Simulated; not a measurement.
Reactions of `C#CC[SiH2]F`.

Gas-phase electronic energies from the program, PBE0-D4/def2-TZVP geometries. CCSD(T)/CBS is the MP2 limit (def2-TZVPP, def2-QZVPP) plus CCSD(T) − MP2 in def2-TZVPP, frozen cores. This one scheme is used for every species. DFT in def2-TZVPP. def2 core potentials past Kr. For I, Sn outer-core shells are correlated without core-valence functions, which leaves a few kJ/mol of doubt a bond. One conformer a species, not always the lowest.

| reaction | CCSD(T)/CBS(def2) (eV) |
| --- | --- |
| `C#CC[SiH2]F` + CH₃OH → `COC[SiH2]F` + acetylene | 0.88 |
| `C#CC[SiH2]F` + CH₃OH → `C#COC` + `C[SiH2]F` | 0.63 |
| `C#CC[SiH2]F` + `[CH3][Sn][F]` → `C#CC[SiH2]C` + `[F][Sn][F]` | -0.09 |
| `C#CC[SiH2]F` + `C=C[SiH2]O[SiH3]` → `C=C[SiH2]O[SiH2]F` + `C#CC[SiH3]` | -0.20 |
| `C#CC[SiH2]F` + `O[SiH2][SiH2]CF` → `O[SiH2][SiH2][SiH2]F` + `C#CCCF` | 0.11 |
| `C#CC[SiH2]F` + `CC(Cl)CCCl` → `C#CC[SiH](F)Cl` + `CCC(C)Cl` | -1.73 |
| `C#CC[SiH2]F` + `[CH3][SnH2][F]` → `F[SiH2][CH2][SnH2][F]` + `C#CC` | ? |
| `C#CC[SiH2]F` + `O[SiH2][SiH3]` → `F[SiH2]O[SiH2][SiH3]` + `C#CC` | ? |
| `C#CC[SiH2]F` + `COCI` → `F[SiH2]OCI` + `C#CCC` | ? |
| `C#CC[SiH2]F` + `O[SiH](F)S` → `O[SiH](F)[SiH2]F` + `C#CCS` | 1.66 |

(1) Fill in the missing values. (Best estimate.)

Largest T1 diagnostic: 0.017, for `[F][Sn][F]`.

Results:

(1) Computed: `C#CC[SiH2]F` + `[CH3][SnH2][F]` → `F[SiH2][CH2][SnH2][F]` + `C#CC`: -0.14 eV; `C#CC[SiH2]F` + `O[SiH2][SiH3]` → `F[SiH2]O[SiH2][SiH3]` + `C#CC`: -1.34 eV; `C#CC[SiH2]F` + `COCI` → `F[SiH2]OCI` + `C#CCC`: -1.42 eV.

Wall-clock times of runs on species here (3 to 14 atoms): PBE0-D4/def2-TZVPP single point (29 runs), 0.4 to 6 s each on 2 to 4 threads, plus one NVIDIA H100 GPU for 2 of the runs; PBE0-D4/def2-TZVP vibrational analysis (20 runs), 6 s to 3.6 min each on 2 to 4 threads, plus one NVIDIA H100 GPU for 2 of the runs. They ran on various AMD EPYC, Arm Neoverse and Intel Xeon processors (where recorded). Some hosts and some GPUs were shared with other jobs. The program was a development build.
